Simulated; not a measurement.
Neutral livermorium, 116 electrons, occupied as [Rn] 5f14 6d10 7s2 7p4 (a chosen configuration; the ground configuration is not known).

Calculated with a radial shooting solver on a logarithmic mesh with Libxc functionals: scalar-relativistic Kohn-Sham, PBE, spin-polarised, spherical densities, finite nucleus; open shells are filled with parallel spins first (spin-orbit coupling, left out, can overturn this in heavy ions); Fermi nuclear charge, rms radius 6.12 fm (estimated from 0.836 A^(1/3) + 0.57 fm).

Energy parts (hartree):
total: -51645.1939
kinetic: 70715.0768
electron-nucleus: -139737.0391
Hartree: 18107.7194
exchange-correlation: -730.9510

Orbitals (lengths in bohr, moments of r in powers of bohr; <r^-3> diverges for s and p1/2; r(90%) holds 90 % of the orbital's charge):
orbital  occ.  eigenvalue (hartree)  r(90%)  <r^-3>   <1/r>       <r>
1s up       1             -7790.744  0.0176       -   206.4  0.009133
1s down     1             -7790.744  0.0176       -   206.4  0.009133
2s up       1             -1615.627  0.0611       -   48.67   0.03842
2s down     1             -1615.627  0.0611       -   48.67   0.03842
2p up       3             -1180.226  0.0654  138300   32.97   0.03966
2p down     3             -1180.226  0.0654  138300   32.97   0.03966
3s up       1             -437.1274   0.149       -   17.13    0.1009
3s down     1             -437.1270   0.149       -   17.13    0.1009
3p up       3             -321.5876   0.168   36990   12.93    0.1118
3p down     3             -321.5873   0.168   36990   12.93    0.1118
3d up       5             -256.7151   0.160    3062   11.54    0.1037
3d down     5             -256.7148   0.160    3062   11.54    0.1037
4s up       1             -127.4387   0.308       -   7.454    0.2150
4s down     1             -127.4382   0.308       -   7.454    0.2150
4p up       3             -90.12367   0.352   10910   5.903    0.2447
4p down     3             -90.12315   0.352   10910   5.903    0.2447
4d up       5             -65.48784   0.372   856.1   5.256    0.2530
4d down     5             -65.48731   0.372   856.1   5.256    0.2530
4f up       7             -43.32223   0.363   200.9   4.881    0.2392
4f down     7             -43.32173   0.363   200.9   4.881    0.2392
5s up       1             -34.49741   0.592       -   3.544    0.4216
5s down     1             -34.49645   0.592       -   3.544    0.4216
5p up       3             -21.96363   0.696    3205   2.843    0.4928
5p down     3             -21.96276   0.696    3205   2.843    0.4928
5d up       5             -12.86007   0.794   225.1   2.435    0.5529
5d down     5             -12.85897   0.794   225.1   2.435    0.5529
5f up       7              -4.62309   0.954   40.59   2.020    0.6399
5f down     7              -4.62158   0.954   40.60   2.020    0.6399
6s up       1              -7.01649    1.18       -   1.650    0.8412
6s down     1              -7.01397    1.18       -   1.650    0.8412
6p up       3              -3.46687    1.49   707.7   1.263     1.050
6p down     3              -3.46471    1.48   707.8   1.263     1.050
6d up       5              -0.97143    2.07   33.24  0.9198     1.410
6d down     5              -0.96303    2.05   33.63  0.9250     1.400
7s up       1              -0.79942    2.82       -  0.6565     1.965
7s down     1              -0.77243    2.79       -  0.6643     1.947
7p up       3              -0.20767    4.50   65.04  0.4156     3.020
7p down     1              -0.16738    4.64   64.49  0.4114     3.076

The highest occupied level is 7p down at -4.555 eV. Spin moment in Bohr magnetons: 2. The density falls to 0.001 e/bohr^3 at r = 4.90 bohr. The spin density at the nucleus is -126.9 e/bohr^3 (1s -4.0, 2s 2.0, 3s 1.2, 4s 0.3, 5s 1.1, 6s 1.3, 7s -128.7). Summed over all electrons, <r^2> = 96.78 bohr^2, which gives a Langevin (diamagnetic) susceptibility term of -76.6 x 10^-6 cm^3/mol. The electron density at the nucleus is 5.917e+07 e/bohr^3 (large components only).

Timing: the calculation behind this took 3.2 s on one thread (processor not recorded).
